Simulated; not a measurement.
Consider the substitution at a C–N bond: `C[N](C)[GaH2]` + `C[Si]O` → `CO[Si]C` + `C[NH][GaH2]`.

Computed with an electronic-structure code on PBE0-D4/def2-TZVP structures; ΔE is electronic, products minus reactants. CCSD(T)/CBS adds triple-zeta CCSD(T) − MP2 to the extrapolated MP2 energy (def2 sets, frozen cores). This one scheme is used for every species. For Ga outer-core shells are correlated without core-valence functions, which leaves a few kJ/mol of doubt a bond. Scalar relativity is left out up to krypton. One conformer a species, not always the lowest.

```csv
species,CCSD(T)/CBS(def2) energy (Eh)
`C[N](C)[GaH2]`,-2059.55128
`C[Si]O`,-404.71755
`CO[Si]C`,-443.95718
`C[NH][GaH2]`,-2020.30020
```

Question: Work out ΔE.

Answer: ΔE = (-443.95718) + (-2020.30020) − (-2059.55128) − (-404.71755) = 0.01145 Eh = +7.2 kcal/mol.

Largest T1 diagnostic among the species: 0.015.

In def2-TZVPP, CCSD(T) changes the Hartree–Fock value by +3.2 kcal/mol (the triples alone add +0.3 kcal/mol) and MP2 changes it by +4.2 kcal/mol. Leaving LDA and LC-ωPBE aside and taking each functional with its dispersion term where it has one, the values, not all of them listed here, spread over 1.7 kcal/mol, from BHLYP-D4 to PBE-QIDH. LDA lies +1.4 kcal/mol from PBE without D4.

Wall-clock times of runs on species here (7 to 12 atoms): LC-wPBE/def2-TZVPP single point (3 runs), 1.8 to 3 s each; PBE0-D4/def2-TZVP vibrational analysis (4 runs), 68 s to 2.8 min each. They ran on 2 to 4 threads of Arm Neoverse V1 (where recorded). Some hosts were shared, and the program was a development build.
